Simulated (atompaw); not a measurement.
How hard is this sulfur PAW (atompaw) potential?

atompaw 4.2.0.5 input, output lines left out:

```
S 16
GGA-PBE loggrid 1500 logderivrange -3 5 201
3 3 0 0 0 0
3 0 1.5
3 1 4.5
0 0 0
c
c
v
c
v
1
1.75 1.70 1.25 1.35
y
0.5
n
y
1.2
n
custom rrkj gramschmidtortho sinc
2 -0.5 troulliermartins
1.75
1.75
1.75
1.75
```

The pseudo-atom Hamiltonian at the reference potential is diagonalised in spherical Bessel functions j_l(qr) that vanish at 20 bohr, with q² up to the cutoff. All-electron valence levels (Ry): 3s -1.2849, 3p -0.5364.

Q: How do the lowest levels (Ry) of each channel move with the cutoff, and are there ghosts?

A:

| cutoff (Ry) | s #1 | p #1 | d #1 | f #1 | Σ f·Δε (mRy) |
| --- | --- | --- | --- | --- | --- |
| 8 | -1.2843 | -0.4892 | 0.0705 | 0.1172 | 213.6 |
| 12 | -1.2847 | -0.5244 | 0.0703 | 0.1172 | 54.3 |
| 15 | -1.2847 | -0.5327 | 0.0703 | 0.1172 | 17.1 |
| 21 | -1.2848 | -0.5358 | 0.0702 | 0.1172 | 3.0 |
| 25 | -1.2849 | -0.5363 | 0.0702 | 0.1172 | 0.7 |
| 35 | -1.2849 | -0.5364 | 0.0701 | 0.1172 | 0.2 |
| 400 | -1.2849 | -0.5364 | 0.0700 | 0.1172 | 0.0 |

Result: no extra level below or beside the all-electron valence levels (s, p, d, f tested); 10 mRy is reached at 18 Ry and 1 mRy at 25 Ry.

Time and hardware: the atompaw run behind this took 0.39 s on one thread (processor not recorded).
